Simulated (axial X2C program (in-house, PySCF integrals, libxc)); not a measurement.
## Spin–orbit effects along a row: molecules with At, PBE0

Calculated with an in-house all-electron X2C program for linear molecules (integrals from PySCF), spin-free (one-electron X2C) or two-component (2c: spin–orbit coupling with atomic mean-field Coulomb and Gaunt terms, which also bring small scalar terms), in Dyall basis sets with cores contracted in-house; open shells are unrestricted.

Basis sets: Al dyall-v3z, At dyall-cv3z, At dyall-v3z, Cl dyall-av3z, Mg dyall-v3z, Na dyall-cv3z, S dyall-av3z, Si dyall-v3z.

```
molecule   spin-free state  Re (Å)  ωe (cm⁻¹)  De (eV)  2c state  Re 2c (Å)  ωe 2c (cm⁻¹)  De 2c (eV)
    NaAt    M_S = 0, Λ = 0   2.791      239.6     2.97     Ω = 0      2.813         228.9        2.24
    MgAt  M_S = 1/2, Λ = 0   2.673      283.9     2.07   Ω = 1/2      2.709         261.1        1.35
    AlAt                 ?       ?          ?        ?         ?          ?             ?           ?
    SiAt  M_S = 1/2, Λ = 1   2.539      334.0     2.99   Ω = 1/2      2.556         322.5        2.45
     AtS  M_S = 1/2, Λ = 1   2.393      385.2     2.27   Ω = 3/2      2.410         369.6        1.99
    AtCl    M_S = 0, Λ = 0   2.409      368.1     2.34     Ω = 0      2.477         320.2        2.04
```

Problem. Estimate the 2c Re and ωe of AlAt as the mean of its neighbours in the table.

Solution. Re ≈ 2.633 Å, ωe ≈ 291.8 cm⁻¹. The PBE0 runs give the row below, so the estimate misses by -0.035 Å and 16.1 cm⁻¹.

```csv
molecule,spin-free state,Re (Å),ωe (cm⁻¹),De (eV),2c state,Re 2c (Å),ωe 2c (cm⁻¹),De 2c (eV)
AlAt,"M_S = 0, Λ = 0",2.645,287.5,3.62,Ω = 0,2.668,275.7,2.89
```

Each entry is the lowest single determinant of a limited PBE0 search at one distance. De goes to single-determinant-based atoms at the same level (for ions the charge split of lowest energy) and is withheld (n/a) where an atom does not fit its ground term or J level. Main or longest-lived isotopes. Some light 2c atoms are not at their ground J level, so De misses part of their lowering (0.04 eV or less). The functionals have no current term, which raises determinants with orbital currents.

Run times: 12 timed runs behind this (inputs of 2 atoms) took 3.1 to 15 s of wall time each (median 7.4 s), on one thread of various Arm Neoverse and Intel Xeon processors (where recorded). Some hosts were shared with other jobs.
